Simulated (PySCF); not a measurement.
These 2 structures share the formula C6H11NO2. Method used: PBE0-D3(BJ)/def2-SVP geometry optimisation, gas phase (PySCF 2.14.0). Energies are electronic, without zero-point or thermal terms, for one conformer each. No frequencies were run at this level. Point groups hold within 0.08 Å.

Question: Order them by energy at this level, lowest first, and give relative energies in kcal/mol.
A. `[CH2:1]=[CH:2][CH2:3][NH:4][C:5](=[O:6])[CH2:7][O:8][CH3:9]` with C1–C2–C3–N4 125°, C2–C3–N4–C5 117°, C3–N4–C5–O6 2°, N4–C5–C7–O8 2°, C5–C7–O8–C9 180°
B. `[CH3:1][O:2][C@@H:3]1[CH:4]=[N:5][C@@H:6]([O:7][CH3:8])[CH2:9]1` with C1–O2–C3–C4 -173°, N5–C6–O7–C8 -66°, O2–C3–C4–N5 -138°, C4–N5–C6–O7 -100°, N5–C6–C9–C3 -25°, O2–C3–C9–C6 142°

Answer: A (0.0), B (16.7).

As drawn, the lower has a C=O bond, an N–H bond and a C(=O)–N unit, which the higher lacks; the higher has a C=N bond, which the lower lacks.

| SMILES | E (Eh) | E rel (kcal/mol) | dipole (D) | point group | A, B, C (MHz) |
| --- | --- | --- | --- | --- | --- |
| C=CCNC(=O)COC | -439.62383 | 0.0 | 3.47 | C1 | 2726, 781.6, 635.8 |
| CO[C@@H]1C=N[C@@H](OC)C1 | -439.59719 | 16.7 | 1.70 | C1 | 4381, 918.0, 829.1 |

Timing: of two timed runs behind this (PBE0-D3(BJ)/def2-SVP geometry optimisation; inputs of 20 atoms), the shorter needed 2.9 min of wall time and the longer 5.2 min, on one thread of AMD EPYC 7R43 (where recorded). Some hosts were shared with other jobs, which can slow a run.
